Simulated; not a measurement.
Input (CCSD(T)/aug-cc-pV(D+d)Z):
A basis named .json is the Basis Set Exchange file of that set.

Input:
```yaml
crystal:
  periodic: [false, false, false]
  atoms:
    - {symbol: B, position_ang: [-0.00000000, -0.00000000, -1.12599825]}
    - {symbol: Cl, position_ang: [0.00000000, 0.00000000, 0.46627717]}
    - {symbol: H, position_ang: [-0.00000000, -0.00000000, -2.29672064]}
basis:
  gaussian:
    orbitals: aug-cc-pV_D+d_Z.json
total_charge: 1
magnetization: {spin_polarized: false}
correlation: {method: ccsd_t, electrons: outside_noble_gas}
output: {forces: true}
```

End of the output:

```
cycle   2  -6.27821844 eV  change   -1.8e-1 eV  update   2.1e-2
cycle   3  -6.32657974 eV  change   -4.8e-2 eV  update   1.3e-2
cycle   4  -6.32227440 eV  change    4.3e-3 eV  update   3.4e-3
cycle   5  -6.32159296 eV  change    6.8e-4 eV  update   7.8e-4
cycle   6  -6.32156977 eV  change    2.3e-5 eV  update   1.7e-4
cycle   7  -6.32159756 eV  change   -2.8e-5 eV  update   4.2e-5
cycle   8  -6.32160415 eV  change   -6.6e-6 eV  update   1.3e-5
cycle   9  -6.32160046 eV  change    3.7e-6 eV  update   3.2e-6
perturbative correction -0.23206592 eV, -0.0085282652 hartree
the calculation of the forces begins
Total energy: -13189.74738832 eV, -484.7142761889 hartree
Atom 0 at    -0.000000    -0.000000    -1.125998 Å, force    -0.000000     0.000000    -0.498441 eV/Å
Atom 1 at     0.000000     0.000000     0.466277 Å, force     0.000000    -0.000000     0.865538 eV/Å
Atom 2 at    -0.000000    -0.000000    -2.296721 Å, force     0.000000    -0.000000    -0.367097 eV/Å
Dipole moment:    -0.000000     0.000000    -0.615970 e Å
```
